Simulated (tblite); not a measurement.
C4H7B3F2O.
SMILES with atom numbers: `[F:1][B:2]([F:3])[C:4]1=[CH:5][CH2:6][O:7][BH:8][CH2:9][BH:10]1` (hydrogens: H11 on C5; H12, H13 on C6; H14 on B8; H15, H16 on C9; H17 on B10)

Computed with GFN2-xTB (tblite), gas phase: L-BFGS steps from a force-field or distance-geometry start until the largest atomic force falls under 0.01 eV/Å.

The end geometry, which sets the zero of energy:
```
atom  x, y, z in Å
F1      2.9272   -1.8467    0.8498
B2      2.5573   -0.6940    0.3226
F3      3.5810    0.0458   -0.0802
C4      1.0743   -0.2463    0.1689
C5      0.8610    0.9778   -0.3581
C6     -0.4411    1.6762   -0.6011
O7     -1.5453    1.3499    0.2112
B8     -2.0397    0.1425    0.4400
C9     -1.4043   -1.1894   -0.1861
B10    -0.0685   -1.2140    0.6093
H11     1.7094    1.5831   -0.6605
H12    -0.2908    2.7566   -0.4849
H13    -0.7149    1.4943   -1.6527
H14    -2.9734    0.1217    1.1481
H15    -1.2606   -1.0181   -1.2528
H16    -2.0480   -2.0521   -0.0484
H17     0.0693   -1.8751    1.5650
```

Problem. These geometries come from the run, each turned onto the end geometry. Order them by energy, lowest first.
A.
```
atom  x, y, z in Å
F1      2.8794   -1.8413    0.8779
B2      2.5456   -0.7691    0.1648
F3      3.5562   -0.2323   -0.5108
C4      1.0900   -0.2237    0.1157
C5      0.8578    0.9810   -0.4386
C6     -0.4081    1.7855   -0.4505
O7     -1.6614    1.2517   -0.0830
B8     -2.1293    0.0378    0.1555
C9     -1.3331   -1.3351   -0.0556
B10    -0.0370   -1.0897    0.7542
H11     1.6765    1.5639   -0.8568
H12    -0.2429    2.6410    0.2356
H13    -0.5340    2.2103   -1.4587
H14    -3.2498    0.0644    0.5315
H15    -1.1579   -1.4243   -1.1279
H16    -1.9378   -2.1738    0.2701
H17     0.0788   -1.4342    1.8664
```
B.
```
atom  x, y, z in Å
F1      2.8954   -1.7909    0.9777
B2      2.5475   -0.7172    0.2908
F3      3.5822   -0.1091   -0.2875
C4      1.0743   -0.2283    0.1730
C5      0.8574    0.9924   -0.3601
C6     -0.4433    1.7116   -0.5643
O7     -1.5741    1.3289    0.1847
B8     -2.0581    0.1137    0.3928
C9     -1.3761   -1.2163   -0.1858
B10    -0.0574   -1.1911    0.6428
H11     1.7059    1.5873   -0.6867
H12    -0.3008    2.7825   -0.3539
H13    -0.6856    1.6204   -1.6356
H14    -3.0171    0.0856    1.0656
H15    -1.2181   -1.0680   -1.2573
H16    -2.0074   -2.0878   -0.0383
H17     0.0681   -1.8018    1.6322
```
C.
```
atom  x, y, z in Å
F1      2.8022   -1.8140    0.8790
B2      2.4577   -0.7451    0.1788
F3      3.4644   -0.2324   -0.5152
C4      1.0109   -0.1630    0.1311
C5      0.8677    1.0993   -0.3278
C6     -0.4405    1.8252   -0.5143
O7     -1.4379    0.9032   -0.8863
B8     -1.9789    0.0418    0.0251
C9     -1.4449   -1.4394   -0.0848
B10    -0.1144   -1.0942    0.6946
H11     1.7444    1.6599   -0.6201
H12    -0.7037    2.3648    0.4174
H13    -0.3518    2.5534   -1.3319
H14    -2.6507    0.4371    0.9251
H15    -1.2337   -1.6680   -1.1287
H16    -2.0444   -2.2233    0.3599
H17     0.0466   -1.4930    1.7880
```
D.
```
atom  x, y, z in Å
F1      2.9167   -1.8140    0.9299
B2      2.5581   -0.7071    0.3008
F3      3.5845   -0.0447   -0.2128
C4      1.0775   -0.2430    0.1663
C5      0.8578    0.9794   -0.3593
C6     -0.4409    1.6935   -0.5748
O7     -1.5662    1.3390    0.1946
B8     -2.0551    0.1273    0.4147
C9     -1.3881   -1.2044   -0.1812
B10    -0.0647   -1.2023    0.6329
H11     1.6988    1.5826   -0.6867
H12    -0.2918    2.7664   -0.3980
H13    -0.6990    1.5721   -1.6398
H14    -3.0201    0.1023    1.0837
H15    -1.2233   -1.0329   -1.2425
H16    -2.0238   -2.0729   -0.0510
H17     0.0724   -1.8290    1.6134
```
E.
```
atom  x, y, z in Å
F1      2.9341   -1.7883    0.9314
B2      2.5352   -0.7685    0.1842
F3      3.4843   -0.3151   -0.6298
C4      1.0822   -0.2123    0.1929
C5      0.8572    1.0014   -0.3448
C6     -0.4241    1.7677   -0.4781
O7     -1.6428    1.2817    0.0340
B8     -2.1064    0.0588    0.2351
C9     -1.3177   -1.2957   -0.1229
B10    -0.0620   -1.1033    0.7679
H11     1.6904    1.5994   -0.7077
H12    -0.2746    2.7483    0.0021
H13    -0.5748    1.9458   -1.5552
H14    -3.1799    0.0371    0.7245
H15    -1.0842   -1.2631   -1.1867
H16    -1.9247   -2.1729    0.0777
H17     0.0007   -1.5087    1.8656
```

Solution. D (0.004 eV), B (0.010 eV), E (0.054 eV), A (0.096 eV), C (0.797 eV).

In the order of the answer:

```csv
step,E above end (eV),largest force (eV/Å),rms force component (eV/Å),rms distance from end (Å),rms bond change (Å),bond most changed (Å)
270,0.004,0.09,0.032,0.063,0.001,B8–H14 +0.002
266,0.010,0.27,0.061,0.098,0.002,B2–F3 +0.007
249,0.054,0.22,0.062,0.320,0.003,B8–H14 +0.008
229,0.096,0.38,0.103,0.410,0.005,C6–H12 +0.012
149,0.797,0.36,0.088,0.578,0.015,O7–B8 +0.041
```

What follows is the cost of the whole relaxation. Hardware: one thread of an Arm Neoverse N1, no GPU, shared host with 64 logical CPUs at a one-minute load of 61. Cost: 3.8 s wall.
